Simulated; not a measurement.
Reactions of `CB(C)F`.

Isolated molecules relaxed with PBE0-D4/def2-TZVP; ΔE leaves out vibrations. CBS: MP2 limit from def2 TZ/QZ plus the TZ coupled-cluster correction, frozen cores. This one scheme is used for every species. Open shells (•) are unrestricted, without spin–orbit coupling. One conformer a species, not always the lowest.

(1) Order these by ΔE at CCSD(T)/CBS, lowest first. (Best estimate.)
A. `CB(C)F` + `F[C](F)F`• → `[CH2]B(C)F`• + `FC(F)F`
B. `CB(C)F` + `C[SiH3]` → `C[SiH2]B(C)C` + H–F
C. `CB(C)F` + H₂ → `CBF` + CH₄
D. `CB(C)F` + H₂S → `CB(C)S` + H–F
E. `CB(C)F` + `OB[NH][AlH2]` → `C[B](F)[AlH2]` + `CNBO`
F. `CB(C)F` + `BNC` → `BN(C)B(C)F` + CH₄
G. `CB(C)F` + `C=C=N` → `C=C=NB(C)C` + H–F
H. `CB(C)F` + `C=N` → `C=NB(C)F` + CH₄

Largest T1 diagnostic: 0.015, for `C=C=N`.

Answers

(1) F (-20.8 kcal/mol), H (-17.9 kcal/mol), A (-10.0 kcal/mol), C (-3.5 kcal/mol), G (+8.1 kcal/mol), D (+13.7 kcal/mol), B (+41.7 kcal/mol), E (+53.0 kcal/mol).

Wall times of runs on species here: PBE0-D4/def2-TZVP vibrational analysis (19 runs), 0.15 s to 4.3 min each. They ran on 2 to 4 threads of various AMD EPYC and Arm Neoverse processors (where recorded). Some shared hosts; development build.
